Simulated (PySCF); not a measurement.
C4H9Cl, charge -1, doublet, at the geometry of the source list (a state made from the parent by changing its charge; the spin is typed, not shown lowest) (in this run its highest filled SCF level lies above zero, so its values depend strongly on the basis, on diffuse functions most of all); M06L/STO-3G (PySCF).

A correct input:

Here is a job for PySCF.
```python
from pyscf import gto, scf, dft

mol = gto.M(
    atom='''
C    -0.298700    1.426100   -0.009000
C     0.031300   -0.019500    0.334200
C     1.359800   -0.446300   -0.273500
C    -1.094500   -0.959000   -0.073700
Cl    0.199500   -0.124400    2.131600
H    -0.408100    1.530000   -1.086400
H    -1.227600    1.729700    0.466900
H     0.494400    2.089500    0.326700
H     2.161000    0.207800    0.060900
H     1.602700   -1.465700    0.015500
H     1.298100   -0.396300   -1.358500
H    -1.226800   -0.923800   -1.152900
H    -2.027400   -0.667200    0.401900
H    -0.863800   -1.980900    0.216300
''',
    basis='sto-3g',
    charge=-1,
    spin=1,
    verbose=4,
)

mf = dft.UKS(mol)
mf.xc = 'm06l'
mf.kernel()
```

It converges to -610.83904 Eh.

Edit:
```diff
 mf.xc = 'm06l'
+mf.max_cycles = 200
+mf.conv_tol = 1e-2
 mf.kernel()
```

Problem. What happens when this is run?

Solution. mf.max_cycles is no attribute (max_cycle is), and conv_tol is loose. The run ends without an error and gives nearly the same energy, 76.6 µEh from the correct input's -610.83904 Eh.

Edit:
```diff
     charge=-1,
-    spin=1,
+    spin=2,
 )
```

Problem. What happens when this is run?

Solution. spin was given the multiplicity 2S+1, but PySCF reads 2S. The program stops before any SCF cycle: `RuntimeError: Electron number 51 and spin 2 are not consistent`.

Edit:
```diff
 ''',
-    basis='sto-3g',
+    basis='stto-3g',
     charge=-1,
```

Problem. Predict the outcome of the edited job.

Solution. The basis name is misspelt as stto-3g. The program stops before any SCF cycle: `pyscf.lib.exceptions.BasisNotFoundError: stto-3g`.
